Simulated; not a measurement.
Input (B3LYP-D3(BJ)/def2-TZVP):

Input:
```yaml
crystal:
  periodic: [false, false, false]
  atoms:
    - {symbol: C, position_ang: [2.76360376, 0.18186567, -0.01957524]}
    - {symbol: C, position_ang: [1.44116201, -0.40264300, 0.46095758]}
    - {symbol: C, position_ang: [0.24637463, 0.28809892, -0.19276969]}
    - {symbol: C, position_ang: [-1.08223957, -0.29081374, 0.28414728]}
    - {symbol: C, position_ang: [-2.27426626, 0.40166472, -0.37724041]}
    - {symbol: O, position_ang: [-3.51350637, -0.08018395, 0.08685744]}
    - {symbol: H, position_ang: [2.86197227, 0.06806956, -1.09700751]}
    - {symbol: H, position_ang: [3.60120569, -0.32226860, 0.45667283]}
    - {symbol: H, position_ang: [2.82039592, 1.24178370, 0.21827999]}
    - {symbol: H, position_ang: [1.36950477, -0.29572587, 1.54556767]}
    - {symbol: H, position_ang: [1.41165311, -1.47032340, 0.23123341]}
    - {symbol: H, position_ang: [0.31747235, 0.18187497, -1.27809754]}
    - {symbol: H, position_ang: [0.27694239, 1.35562029, 0.03648782]}
    - {symbol: H, position_ang: [-1.16783089, -0.17921863, 1.36719994]}
    - {symbol: H, position_ang: [-1.11683682, -1.36067854, 0.05545463]}
    - {symbol: H, position_ang: [-2.20598029, 0.29298400, -1.47042340]}
    - {symbol: H, position_ang: [-2.27103714, 1.46779882, -0.13876531]}
    - {symbol: H, position_ang: [-3.55000322, -1.03151660, -0.06309811]}
basis:
  gaussian:
    orbitals: def2-TZVP
hamiltonian:
  xc: b3lyp
  dispersion: d3bj
relax: {f_tol: 0.002, max_steps: 150}
```

Output:

```
Functional definition: B3LYP
integrals: 0.19 GiB planned
1579 factors; their error is unknown
0.34 GiB of the device are held for the grids
1.47 GiB of device memory are held for the factors and their scratch space
mean field: 1.45 GiB planned
mean field evaluation 1: about -7414.9572 eV, gradient 8.5e1 eV
mean field evaluation 2: about -7402.6750 eV, gradient 1.1e2 eV
mean field evaluation 4: about -7431.1914 eV, gradient 6.8e0 eV
mean field evaluation 8: about -7431.2784 eV, gradient 6.1e-2 eV
mean field evaluation 16: about -7431.2365 eV, gradient 1.9e-4 eV
mean field -7431.23654725 eV, -273.0929060382 hartree, gradient 1.7e-5 eV, S^2 0.000000; 0 other end points of the search recorded, 0 dependent functions left out
the calculation of the forces begins
reference -7431.23687728 eV, -273.0929181666 hartree; 25, 25 occupied and 233, 233 virtual orbitals, 1579 factors
relax step   1: F+E_penalty+E_count = -7431.81619346 eV  Δ(F+E_penalty+E_count) = +0.000e0 eV  max|allowed force component| = 4.937e-1 eV/Å  Δτ_max = 0.0000 Å  (29 SCF iters, accepted)
these checks for a lower state are left out or cut short: starts, cluster_reference, orbital_swaps, neighbouring_geometries, increment
integrals: 0.19 GiB planned
1579 factors; their error is unknown
0.34 GiB of the device are held for the grids
1.47 GiB of device memory are held for the factors and their scratch space
mean field: 1.45 GiB planned
mean field -7431.25552489 eV, -273.0936034537 hartree, gradient 1.6e-5 eV, S^2 0.000000; 0 other end points of the search recorded, 0 dependent functions left out
the calculation of the forces begins
reference -7431.25585707 eV, -273.0936156610 hartree; 25, 25 occupied and 233, 233 virtual orbitals, 1579 factors
relax step   2: F+E_penalty+E_count = -7431.83120466 eV  Δ(F+E_penalty+E_count) = -1.501e-2 eV  max|allowed force component| = 2.981e-1 eV/Å  Δτ_max = 0.0392 Å  (31 SCF iters, accepted)
these checks for a lower state are left out or cut short: starts, cluster_reference, orbital_swaps, neighbouring_geometries, increment
integrals: 0.19 GiB planned
1579 factors; their error is unknown
0.34 GiB of the device are held for the grids
1.47 GiB of device memory are held for the factors and their scratch space
mean field: 1.45 GiB planned
mean field evaluation 32: about -7431.2575 eV, gradient 1.6e-5 eV
mean field -7431.25749422 eV, -273.0936758253 hartree, gradient 1.6e-5 eV, S^2 0.000000; 0 other end points of the search recorded, 0 dependent functions left out
the calculation of the forces begins
reference -7431.25782617 eV, -273.0936880243 hartree; 25, 25 occupied and 233, 233 virtual orbitals, 1579 factors
relax step   3: F+E_penalty+E_count = -7431.83376759 eV  Δ(F+E_penalty+E_count) = -2.563e-3 eV  max|allowed force component| = 1.677e-1 eV/Å  Δτ_max = 0.0068 Å  (31 SCF iters, accepted)
these checks for a lower state are left out or cut short: starts, cluster_reference, orbital_swaps, neighbouring_geometries, increment
integrals: 0.19 GiB planned
1579 factors; their error is unknown
0.34 GiB of the device are held for the grids
1.47 GiB of device memory are held for the factors and their scratch space
mean field: 1.45 GiB planned
mean field -7431.25778151 eV, -273.0936863832 hartree, gradient 1.7e-5 eV, S^2 0.000000; 0 other end points of the search recorded, 0 dependent functions left out
the calculation of the forces begins
reference -7431.25811339 eV, -273.0936985794 hartree; 25, 25 occupied and 233, 233 virtual orbitals, 1579 factors
relax step   4: F+E_penalty+E_count = -7431.83421463 eV  Δ(F+E_penalty+E_count) = -4.470e-4 eV  max|allowed force component| = 6.291e-2 eV/Å  Δτ_max = 0.0038 Å  (32 SCF iters, accepted)
these checks for a lower state are left out or cut short: starts, cluster_reference, orbital_swaps, neighbouring_geometries, increment
integrals: 0.19 GiB planned
1579 factors; their error is unknown
0.34 GiB of the device are held for the grids
1.47 GiB of device memory are held for the factors and their scratch space
mean field: 1.44 GiB planned
mean field -7431.25790860 eV, -273.0936910536 hartree, gradient 1.7e-5 eV, S^2 0.000000; 0 other end points of the search recorded, 0 dependent functions left out
the calculation of the forces begins
reference -7431.25824041 eV, -273.0937032473 hartree; 25, 25 occupied and 233, 233 virtual orbitals, 1579 factors
relax step   5: F+E_penalty+E_count = -7431.83435491 eV  Δ(F+E_penalty+E_count) = -1.403e-4 eV  max|allowed force component| = 6.605e-3 eV/Å  Δτ_max = 0.0083 Å  (31 SCF iters, accepted)
these checks for a lower state are left out or cut short: starts, cluster_reference, orbital_swaps, neighbouring_geometries, increment
integrals: 0.19 GiB planned
1579 factors; their error is unknown
0.34 GiB of the device are held for the grids
1.47 GiB of device memory are held for the factors and their scratch space
mean field: 1.45 GiB planned
mean field -7431.25792940 eV, -273.0936918178 hartree, gradient 1.7e-5 eV, S^2 0.000000; 0 other end points of the search recorded, 0 dependent functions left out
the calculation of the forces begins
reference -7431.25826121 eV, -273.0937040116 hartree; 25, 25 occupied and 233, 233 virtual orbitals, 1579 factors
relax step   6: F+E_penalty+E_count = -7431.83435847 eV  Δ(F+E_penalty+E_count) = -3.557e-6 eV  max|allowed force component| = 1.097e-2 eV/Å  Δτ_max = 0.0024 Å  (32 SCF iters, accepted)
these checks for a lower state are left out or cut short: starts, cluster_reference, orbital_swaps, neighbouring_geometries, increment
integrals: 0.19 GiB planned
1579 factors; their error is unknown
0.34 GiB of the device are held for the grids
1.47 GiB of device memory are held for the factors and their scratch space
mean field: 1.45 GiB planned
mean field -7431.25793874 eV, -273.0936921613 hartree, gradient 1.7e-5 eV, S^2 0.000000; 0 other end points of the search recorded, 0 dependent functions left out
the calculation of the forces begins
reference -7431.25827056 eV, -273.0937043553 hartree; 25, 25 occupied and 233, 233 virtual orbitals, 1579 factors
relax step   7: F+E_penalty+E_count = -7431.83436080 eV  Δ(F+E_penalty+E_count) = -2.325e-6 eV  max|allowed force component| = 2.262e-3 eV/Å  Δτ_max = 0.0007 Å  (32 SCF iters, accepted)
these checks for a lower state are left out or cut short: starts, cluster_reference, orbital_swaps, neighbouring_geometries, increment
integrals: 0.19 GiB planned
1579 factors; their error is unknown
0.34 GiB of the device are held for the grids
1.47 GiB of device memory are held for the factors and their scratch space
mean field: 1.45 GiB planned
mean field evaluation 64: about -7431.2572 eV, gradient 7.1e-1 eV
mean field -7431.25794173 eV, -273.0936922709 hartree, gradient 1.7e-5 eV, S^2 0.000000; 0 other end points of the search recorded, 0 dependent functions left out
the calculation of the forces begins
reference -7431.25827354 eV, -273.0937044649 hartree; 25, 25 occupied and 233, 233 virtual orbitals, 1579 factors
relax step   8: F+E_penalty+E_count = -7431.83436091 eV  Δ(F+E_penalty+E_count) = -1.134e-7 eV  max|allowed force component| = 5.068e-4 eV/Å  Δτ_max = 0.0003 Å  (32 SCF iters, accepted)
integrals: 0.19 GiB planned
1579 factors; their error is unknown
0.34 GiB of the device are held for the grids
1.47 GiB of device memory are held for the factors and their scratch space
mean field: 1.45 GiB planned
mean field -7431.25794173 eV, -273.0936922709 hartree, gradient 1.7e-5 eV, S^2 0.000000; 1 other end points of the search recorded, 0 dependent functions left out
the calculation of the forces begins
reference -7431.25827354 eV, -273.0937044649 hartree; 25, 25 occupied and 233, 233 virtual orbitals, 1579 factors
Total energy: -7431.83469272 eV, -273.1148874791 hartree
Atom 0 at     2.782921     0.179947    -0.016577 Å, force     0.000031     0.000092    -0.000053 eV/Å
Atom 1 at     1.450923    -0.395989     0.454626 Å, force    -0.000030    -0.000193     0.000075 eV/Å
Atom 2 at     0.244563     0.283874    -0.188945 Å, force    -0.000022     0.000166    -0.000062 eV/Å
Atom 3 at    -1.092501    -0.283206     0.281385 Å, force     0.000157    -0.000061     0.000113 eV/Å
Atom 4 at    -2.285905     0.395163    -0.374608 Å, force    -0.000507    -0.000247    -0.000010 eV/Å
Atom 5 at    -3.537660    -0.088396     0.102525 Å, force     0.000208     0.000359     0.000031 eV/Å
Atom 6 at     2.896816     0.072961    -1.098081 Å, force     0.000016     0.000011    -0.000041 eV/Å
Atom 7 at     3.626771    -0.323804     0.458221 Å, force    -0.000019    -0.000013     0.000014 eV/Å
Atom 8 at     2.855584     1.244550     0.218558 Å, force     0.000015     0.000050     0.000013 eV/Å
Atom 9 at     1.375781    -0.304658     1.542873 Å, force    -0.000024    -0.000007    -0.000001 eV/Å
Atom 10 at     1.417229    -1.468424     0.236781 Å, force     0.000001    -0.000055     0.000024 eV/Å
Atom 11 at     0.318949     0.192007    -1.278399 Å, force     0.000038    -0.000011     0.000003 eV/Å
Atom 12 at     0.279084     1.357366     0.027845 Å, force     0.000036     0.000091    -0.000036 eV/Å
Atom 13 at    -1.184019    -0.179964     1.366513 Å, force    -0.000014    -0.000008     0.000006 eV/Å
Atom 14 at    -1.127743    -1.358006     0.064506 Å, force    -0.000104    -0.000017    -0.000010 eV/Å
Atom 15 at    -2.222005     0.293432    -1.466240 Å, force     0.000057    -0.000002     0.000013 eV/Å
Atom 16 at    -2.283023     1.463025    -0.148023 Å, force     0.000059    -0.000044     0.000023 eV/Å
Atom 17 at    -3.587178    -1.033490    -0.077079 Å, force     0.000102    -0.000113    -0.000101 eV/Å
Dipole moment:     0.282827    -0.200916    -0.123859 e Å
```
